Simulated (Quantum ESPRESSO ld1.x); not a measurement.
Values are calculated unless marked as measured or tabulated.
The plutonium ion Pu62+, 32 electrons, occupied as [Ar] 3d10 4s2 4p2 (the NIST ground configuration). Code: ld1.x of Quantum ESPRESSO 7.5. Model: scalar-relativistic Kohn-Sham, LDA (Slater exchange, Perdew-Wang correlation), spin-polarised, spherical densities, point nucleus; open shells are filled with parallel spins first.

Normalised radial functions P(r) = r R(r), r in bohr:

r,3p up,4s up,4d up
0.0009651,0.0220,0.3534,0.0001
0.001217,0.0319,0.4057,0.0001
0.001547,0.0466,0.4636,0.0003
0.001967,0.0681,0.5235,0.0005
0.002481,0.0979,0.5799,0.0009
0.003153,0.1421,0.6311,0.0017
0.003977,0.2026,0.6662,0.0031
0.005055,0.2900,0.6764,0.0059
0.006375,0.4059,0.6475,0.0107
0.008105,0.5660,0.5609,0.0199
0.01022,0.7647,0.4073,0.0358
0.01299,1.0145,0.1660,0.0647
0.01652,1.2934,-0.1532,0.1146
0.02083,1.5521,-0.5031,0.1945
0.02648,1.7349,-0.8328,0.3247
0.0334,1.7251,-1.0076,0.5106
0.04246,1.3966,-0.9029,0.7690
0.05354,0.6867,-0.4402,1.0594
0.06806,-0.4194,0.3495,1.3250
0.08584,-1.6255,1.1250,1.4114
0.1091,-2.6030,1.4458,1.1430
0.1387,-2.8979,0.8679,0.3941
0.1749,-2.4354,-0.4441,-0.6794
0.2224,-1.5118,-1.8180,-1.7277
0.2805,-0.6857,-2.2991,-2.1564
0.3565,-0.2002,-1.7355,-1.7780
0.4496,-0.0371,-0.8290,-0.9878
0.5716,-0.0034,-0.2255,-0.3345
0.7209,-0.0002,-0.0345,-0.0675
0.9164,0.0000,-0.0023,-0.0064

3p up: eigenvalue -8319.2 eV, 1 radial node at r = 0.0626 bohr, <r> = 0.145 bohr, 90 % of the charge inside 0.216 bohr. 4s up: eigenvalue -4643.3 eV, 3 radial nodes at r = 0.0148, 0.0617, 0.163 bohr, <r> = 0.278 bohr, 90 % of the charge inside 0.393 bohr. 4d up (empty): eigenvalue -3857.7 eV, 1 radial node at r = 0.152 bohr, <r> = 0.286 bohr, 90 % of the charge inside 0.415 bohr.

Run time: the run behind this needed 0.85 s (wall time) on one thread of Intel Xeon at 2.6 GHz. The host was shared with other jobs.
